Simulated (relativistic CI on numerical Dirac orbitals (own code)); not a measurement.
Slater and spin-orbit integrals, Cm⁵⁸⁺

Method of calculation: Dirac-Coulomb-Breit CI, separate exchange-only KLI orbitals for each configuration, model QED, unscaled Slater integrals (own radial code, finite nucleus).

Slater integrals F^k, G^k are unscaled and averaged over j, outside the closed core [Ar] 3d10; ζ comes from projecting the Hamiltonian with its Breit term on Σ l·s of the shell.

- 4s²4p⁶4d²: F^2(4d,4d) = 346680, F^4(4d,4d) = 236340, ζ(4d) = 240340 cm⁻¹; <r>(4d) = 0.2867, <r^2>(4d) = 0.09416 (bohr units).
- 4s²4p⁶4d4f: ζ(4d) = 240100, F^2(4d,4f) = 351220, F^4(4d,4f) = 227270, G^1(4d,4f) = 335000, G^3(4d,4f) = 238590, G^5(4d,4f) = 177660, ζ(4f) = 51308 cm⁻¹; <r>(4d) = 0.2869, <r^2>(4d) = 0.09429, <r>(4f) = 0.2619, <r^2>(4f) = 0.07721 (bohr units).
- 4s²4p⁵4d³: ζ(4p) = 2.0184e+06, F^2(4d,4d) = 346630, F^4(4d,4d) = 236300, F^2(4p,4d) = 345340, G^1(4p,4d) = 423310, G^3(4p,4d) = 271920, ζ(4d) = 239710 cm⁻¹; <r>(4p) = 0.2871, <r^2>(4p) = 0.09379, <r>(4d) = 0.2867, <r^2>(4d) = 0.09418 (bohr units).

Give the Racah parameters of the d shell in 4s²4p⁶4d².

B = F²/49 − 5F⁴/441 = 4396 cm⁻¹ and C = 35F⁴/441 = 18757 cm⁻¹.

Averages of the first 10 configurations, taken without configuration mixing, which lowers the lowest level and can move excited configurations by several eV; other configurations of the list can lie among them:

```
Configuration  Parity  States  Average energy above the lowest level (eV)
    4s²4p⁶4d²    even      45                                        96.3
   4s²4p⁶4d4f     odd     140                                       430.6
    4s²4p⁵4d³     odd     720                                       517.4
  4s²4p⁵4d²4f    even    3780                                       848.1
     4s4p⁶4d³    even     240                                       951.0
   4s4p⁶4d²4f     odd    1260                                      1282.0
   4s²4p⁶4f5s     odd      28                                      1475.4
   4s²4p⁶4d5s    even      20                                      1142.2
   4s²4p⁶4d5p     odd      60                                      1334.8
    4s²4p⁶4f²    even      91                                       768.9
```

Time and hardware: the calculation behind this took 2.1 s of wall time on one thread of Arm Neoverse N1. The host was shared, so the time is rough.
